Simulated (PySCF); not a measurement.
Compound: C7H7N.
InChI=1S/C7H7N/c1-2-3-4-5-6-7-8/h7-8H,6H2,1H3/b8-7+

The calculation used PySCF 2.14.0, density-fitted response routines, TDDFT CAM-B3LYP/def2-SVPD, vertical, gas phase, core orbitals frozen in the response. Geometry: GFN2-xTB, one conformer, isolated molecule. Torsions of this conformer, `[H]/[N:8]=[CH:7]/[CH2:6][C:5]#[C:4][C:3]#[C:2][CH3:1]`: C5–C6–C7–N8 -129°.

**Question.** What does the calculation give for the low-lying excited states?

**Answer.** 

```json
{"state": "S1", "E (eV)": "4.74", "E (kJ/mol)": "457", "λ (nm)": "261.6", "f": "0.0001", "main configurations (H = HOMO, L = LUMO)": "H→L (48%), H→L+3 (12%), H→L+1 (12%)"}
{"state": "S2", "E (eV)": "4.95", "E (kJ/mol)": "478", "λ (nm)": "250.4", "f": "0.0023", "main configurations (H = HOMO, L = LUMO)": "H-1→L (40%), H→L+1 (38%), H-1→L+3 (9%)"}
{"state": "S3", "E (eV)": "4.99", "E (kJ/mol)": "481", "λ (nm)": "248.7", "f": "0.0006", "main configurations (H = HOMO, L = LUMO)": "H-1→L+1 (68%), H→L (14%), H→L+1 (10%)"}
{"state": "S4", "E (eV)": "5.28", "E (kJ/mol)": "510", "λ (nm)": "234.7", "f": "0.0075", "main configurations (H = HOMO, L = LUMO)": "H-2→L (53%), H-2→L+3 (27%)"}
{"state": "S5", "E (eV)": "6.52", "E (kJ/mol)": "629", "λ (nm)": "190.2", "f": "0.0041", "main configurations (H = HOMO, L = LUMO)": "H→L+2 (71%), H→L (8%)"}
{"state": "S6", "E (eV)": "6.56", "E (kJ/mol)": "633", "λ (nm)": "189.0", "f": "0.073", "main configurations (H = HOMO, L = LUMO)": "H-1→L+2 (62%), H-1→L (16%)"}
{"state": "S7", "E (eV)": "6.73", "E (kJ/mol)": "649", "λ (nm)": "184.3", "f": "0.066", "main configurations (H = HOMO, L = LUMO)": "H→L+3 (53%), H→L (17%)"}
{"state": "S8", "E (eV)": "6.73", "E (kJ/mol)": "650", "λ (nm)": "184.1", "f": "0.082", "main configurations (H = HOMO, L = LUMO)": "H-1→L+3 (51%), H-1→L (16%), H-1→L+2 (12%)"}
```

Triplets (Tamm–Dancoff): T1 3.93 eV, H→L+1 (28%), H-1→L (25%), H-1→L+1 (14%); T2 4.30 eV, H→L (40%), H-1→L+1 (33%), H→L+3 (8%); T3 4.32 eV, H→L+1 (44%), H-1→L (32%), H-1→L+3 (10%).

The lowest singlet lies at 4.74 eV (262 nm, ultraviolet) and is dark (f under 0.0005); its leading configuration is HOMO→LUMO (48%). The strongest level in the table is S8 at 6.73 eV (184 nm, f = 0.082). It is the last of those listed, so stronger ones may follow. S7/S8 lie within about 0.01 eV of each other. Löwdin shares by element: HOMO carbon 82% or more (atoms not listed hold the other 18%); LUMO carbon 41% or more, nitrogen 18% (atoms not listed hold the other 41%). The oscillator strengths of these states sum to 0.236; summed over the whole spectrum of an exact calculation they would give the number of electrons, 56 (Thomas–Reiche–Kuhn). The listed states span 1.99 eV, and the widest gap between neighbours is 1.24 eV (S4 to S5). Orbital energies (eV): HOMO-3 -10.75, HOMO-2 -9.24, HOMO-1 -8.16, HOMO -8.10, LUMO 0.52, LUMO+1 0.89, LUMO+2 1.23. Singlets were solved by full linear response, triplets in the Tamm–Dancoff approximation.

Run time: the TDDFT CAM-B3LYP/def2-SVPD run behind this (15 atoms in its input) needed 2.1 min (wall time) on one thread of Intel Xeon at 2.5 GHz, with a peak memory of 0.99 GiB. The host was shared, so the time is rough.
